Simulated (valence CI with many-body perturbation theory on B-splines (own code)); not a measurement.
The numbers below are computed, except where a source is named.
## Energy levels of Bh24+

Level of theory: configuration interaction combined with many-body perturbation theory (CI+MBPT): five valence electrons over a frozen Dirac-Fock core [Xe] 4f14 5d10, radial functions for each j: 7 s, 7 p, 7 d, 7 f, 4 g, 2 h, with the one-electron correlation potential Σ1 (screened to all orders), the two-electron term Σ2, the three-electron term Σ3, Breit, model QED; selected single and double excitations, second order for the rest, scaled by the run's own slope (own B-spline code, finite nucleus).

No measured levels were compared; by estimate terms of the open shell hold to a few per cent of their energy, and close levels can change places; configurations with another count of f electrons can be misplaced by thousands of cm⁻¹. Among the levels kept, up to 1000 cm⁻¹ of a level comes from second order outside the variational space, and about a tenth of that is noise between levels of different J, which matters for small intervals. The start configuration was taken from a lighter ion of the sequence.

Levels 91 to 135 of 207, with energies above the lowest level, (5f5/2^3 6s^2) J=9/2. "Leading %" is the weight of the configuration and term that name the level; weights of strongly mixed levels are sums over their largest components and can fall short. In the jj column 3d3/2^4 stands for four electrons in 3d with j = 3/2.

```csv
No.,Configuration,Term,J,E (cm⁻¹),Leading %,g,Leading jj
91,5f4.6s,4G,7/2,171110,24,1.059,5f5/2^3 5f7/2 6s (64 %)
92,5f3.6s2,2D°,5/2,172770,55,1.105,5f7/2^3 6s^2 (57 %)
93,5f4.6s,4M,19/2,172860,61,1.091,5f5/2^2 5f7/2^2 6s (97 %)
94,5f4.6s,4G,7/2,173340,31,0.966,5f5/2^2 5f7/2^2 6s (82 %)
95,5f4.6s,4F,3/2,173690,39,0.569,5f5/2^2 5f7/2^2 6s (87 %)
96,5f4.6s,4F,5/2,173960,44,0.966,5f5/2^2 5f7/2^2 6s (86 %)
97,5f4.6s,4L,17/2,175490,52,1.063,5f5/2^2 5f7/2^2 6s (94 %)
98,5f4.6s,4H,11/2,176270,41,1.083,5f5/2^2 5f7/2^2 6s (76 %)
99,5f4.6s,4I,9/2,176810,24,1.035,5f5/2^3 5f7/2 6s (56 %)
100,5f4.6s,4F,9/2,177150,25,1.121,5f5/2^2 5f7/2^2 6s (83 %)
101,5f4.6s,4F,3/2,177650,36,1.021,5f5/2^2 5f7/2^2 6s (58 %)
102,5f4.6s,4I,13/2,177830,50,1.107,5f5/2^2 5f7/2^2 6s (92 %)
103,5f4.6s,4G,5/2,179100,24,0.988,5f5/2^3 5f7/2 6s (58 %)
104,5f4.6s,4F,3/2,179490,33,1.043,5f5/2^2 5f7/2^2 6s (96 %)
105,5f4.6s,2L,15/2,179870,42,1.001,5f5/2^2 5f7/2^2 6s (85 %)
106,5f4.6s,4F,7/2,182240,44,1.214,5f5/2^2 5f7/2^2 6s (76 %)
107,5f4.6s,4M,17/2,183170,38,1.012,5f5/2^2 5f7/2^2 6s (85 %)
108,5f4.6s,2P,1/2,184180,41,0.923,5f5/2^2 5f7/2^2 6s (84 %)
109,5f4.6s,4F,5/2,184750,33,0.941,5f5/2^2 5f7/2^2 6s (93 %)
110,5f4.6s,2F,7/2,185570,24,1.147,5f5/2^2 5f7/2^2 6s (81 %)
111,5f4.6s,4I,15/2,185820,43,1.096,5f5/2^2 5f7/2^2 6s (93 %)
112,5f4.6s,4H,9/2,185850,26,1.028,5f5/2^2 5f7/2^2 6s (92 %)
113,5f4.6s,4F,3/2,186120,26,1.106,5f5/2^2 5f7/2^2 6s (59 %)
114,5f4.6s,4H,13/2,186520,26,1.120,5f5/2^2 5f7/2^2 6s (64 %)
115,5f4.6s,2I,11/2,186760,31,1.014,5f5/2^2 5f7/2^2 6s (76 %)
116,5f4.6s,4M,21/2,189450,65,1.107,5f5/2^2 5f7/2^2 6s (86 %)
117,5f4.6s,4H,13/2,189500,25,1.113,5f5/2^2 5f7/2^2 6s (87 %)
118,5f4.6s,4H,9/2,189630,31,1.091,5f5/2^2 5f7/2^2 6s (72 %)
119,5f4.6s,2G,9/2,189880,23,1.144,5f5/2^2 5f7/2^2 6s (63 %)
120,5f4.6s,4G,5/2,189930,31,0.961,5f5/2^2 5f7/2^2 6s (86 %)
121,5f4.6s,4H,7/2,191820,29,0.962,5f5/2^2 5f7/2^2 6s (79 %)
122,5f4.6s,2I,11/2,192730,29,1.024,5f5/2^2 5f7/2^2 6s (87 %)
123,5f5,6H°,7/2,194510,52,0.940,5f5/2^4 5f7/2 (90 %)
124,5f4.6s,2K,13/2,194860,40,1.044,5f5/2^2 5f7/2^2 6s (80 %)
125,5f4.6s,4H,11/2,195410,22,1.146,5f5/2^2 5f7/2^2 6s (57 %)
126,5f4.6s,4G,7/2,196250,39,1.114,5f5/2^2 5f7/2^2 6s (76 %)
127,5f4.6s,4G,9/2,198000,49,1.118,5f5/2^2 5f7/2^2 6s (74 %)
128,5f4.6s,4K,15/2,198700,41,1.078,5f5/2 5f7/2^3 6s (65 %)
129,5f4.6s,2N,19/2,198800,48,1.014,5f5/2^2 5f7/2^2 6s (90 %)
130,5f4.6s,4F,7/2,199200,22,1.035,5f5/2^2 5f7/2^2 6s (82 %)
131,5f5,6H°,5/2,199680,31,0.939,5f5/2^4 5f7/2 (84 %)
132,5f4.6s,2H,11/2,201020,32,1.072,5f5/2^2 5f7/2^2 6s (68 %)
133,5f4.6s,2D,5/2,201270,30,1.238,5f5/2^2 5f7/2^2 6s (55 %)
134,5f4.6s,4F,7/2,201960,30,1.137,5f5/2^2 5f7/2^2 6s (69 %)
135,5f4.6s,2M,17/2,202020,28,1.107,5f5/2 5f7/2^3 6s (53 %)
```

Where two levels of one J and parity lie close, their mixing, g and order are uncertain.

The run behind this took 31 min (wall time) on one thread of Intel Xeon at 2.3 GHz. The host was shared, so the time is rough.
